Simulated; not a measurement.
A set of 12 reactions (atomization), with CCSD(T)/CBS values in kJ/mol:

```
                                           reaction      ΔE
          `CB[SiH2]Cl` → B• + C• + Cl• + 6 H• + Si•  3387.2
         `CC(N)N[SiH3]` → 2 C• + 10 H• + 2 N• + Si•  5323.7
           `C1[CH2][AlH][CH2]1` → Al• + 3 C• + 7 H•  4031.4
       `C[O][AlH][Br]` → Al• + Br• + C• + 4 H• + O•  2805.6
                 `CBN(C)C` → B• + 3 C• + 10 H• + N•  5775.1
`C[Se][AlH][BH]S` → Al• + B• + C• + 6 H• + S• + Se•  3544.5
   `N[Si](N)([SiH3])Cl` → Cl• + 7 H• + 2 N• + 2 Si•  3974.2
 `O/C(S)=[CH]\[GeH3]` → 2 C• + Ge• + 6 H• + O• + S•  3810.1
                `CNC=[Se]` → 2 C• + 5 H• + N• + Se•  3297.8
   `[CH3][GeH2][C](=O)O` → 2 C• + Ge• + 6 H• + 2 O•  4113.5
    `N=C([SiH3])[TeH]` → C• + 5 H• + N• + Si• + Te•  2829.5
               `N[BH][GeH3]` → B• + Ge• + 6 H• + N•  2864.0
```

Program: an electronic-structure code. Geometries: PBE0-D4/def2-TZVP. ΔE: electronic, gas phase. CCSD(T)/CBS is the MP2 limit (def2-TZVPP, def2-QZVPP) plus CCSD(T) − MP2 in def2-TZVPP, frozen cores. This one scheme is used for every species, atoms too. Functionals use def2-TZVPP. B3LYP here is the variant with VWN-RPA as its local correlation; programs differ in this. No spin–orbit coupling; open shells (•) take unrestricted orbitals. Spin–orbit coupling would lower the free atoms: a little for Al, B, C, Cl, O, S, Si; clearly for Br, Ge, Se; strongly for Te. def2 core potentials past Kr. Bonds to Br, Ge, Se, Te are less sure, by a few kJ/mol each and by 10 to 20 or more in all where they break to atoms, as the def2 sets lack core-valence functions. Scalar relativity is left out up to krypton. Each species was taken in one conformer, which may not be the lowest.

(1) Give the mean, mean absolute and largest difference (level minus CCSD(T)/CBS, kJ/mol) for: r2SCAN-D4, ωB97M-V, B2PLYP, r2SCAN, PBE0, B3LYP, HF/def2-TZVPP, MP2/def2-TZVPP, SCS-MP2/def2-TZVPP, HF/def2-QZVPP, MP2/def2-QZVPP, SCS-MP2/def2-QZVPP, MP2/CBS(def2), CCSD/CBS(def2). (Estimate.)

The largest T1 diagnostic in the set is 0.018, for Al• (customary mark 0.045).

CCSD(T)/CBS is a level of theory with its own doubt, and the functionals carry their triple-zeta basis error, so these figures describe this set and don't rank the functionals.

## Answers

(1) Computed: 
```json
{"level": "r2SCAN-D4", "mean": "6.8", "mean absolute": "17.2", "largest": "32.0"}
{"level": "ωB97M-V", "mean": "6.6", "mean absolute": "12.7", "largest": "35.4"}
{"level": "B2PLYP", "mean": "-44.3", "mean absolute": "44.3", "largest": "-65.2"}
{"level": "r2SCAN", "mean": "1.2", "mean absolute": "15.8", "largest": "-29.9"}
{"level": "PBE0", "mean": "-17.7", "mean absolute": "25.7", "largest": "-59.5"}
{"level": "B3LYP", "mean": "-34.5", "mean absolute": "34.6", "largest": "-63.5"}
{"level": "HF/def2-TZVPP", "mean": "-1053.9", "mean absolute": "1053.9", "largest": "-1509.3"}
{"level": "MP2/def2-TZVPP", "mean": "-60.6", "mean absolute": "60.6", "largest": "-115.9"}
{"level": "SCS-MP2/def2-TZVPP", "mean": "-63.2", "mean absolute": "63.2", "largest": "-85.7"}
{"level": "HF/def2-QZVPP", "mean": "-1049.4", "mean absolute": "1049.4", "largest": "-1500.1"}
{"level": "MP2/def2-QZVPP", "mean": "-1.5", "mean absolute": "17.9", "largest": "38.1"}
{"level": "SCS-MP2/def2-QZVPP", "mean": "3.9", "mean absolute": "6.6", "largest": "14.2"}
{"level": "MP2/CBS(def2)", "mean": "39.6", "mean absolute": "40.3", "largest": "78.5"}
{"level": "CCSD/CBS(def2)", "mean": "-55.9", "mean absolute": "55.9", "largest": "-73.7"}
```

Wall-clock times of runs on species here (8 to 15 atoms): PBE0-D4/def2-TZVPP single point (12 runs), 1.1 to 5.5 s each on 2 to 4 threads; r2SCAN-D4/def2-TZVPP single point (12 runs), 1.7 to 8.5 s each on 2 to 4 threads; wB97M-V/def2-TZVPP single point (12 runs), 3.9 to 24 s each on 2 to 4 threads; MP2/def2-QZVPP single point (12 runs), 7 to 43 s each on 2 to 4 threads, plus one NVIDIA H100 GPU for one of the runs; PBE0-D4/def2-TZVP vibrational analysis (7 runs), 37 s to 4.5 min each on 2 to 4 threads, plus one NVIDIA H100 GPU for one of the runs; CCSD(T)/def2-TZVPP single point (12 runs), 10 s to 18 min each on 2 to 4 threads, plus one NVIDIA H100 GPU for one of the runs. They ran on various AMD EPYC, Arm Neoverse and Intel Xeon processors (where recorded). Some hosts and some GPUs were shared, and the program was a development build.
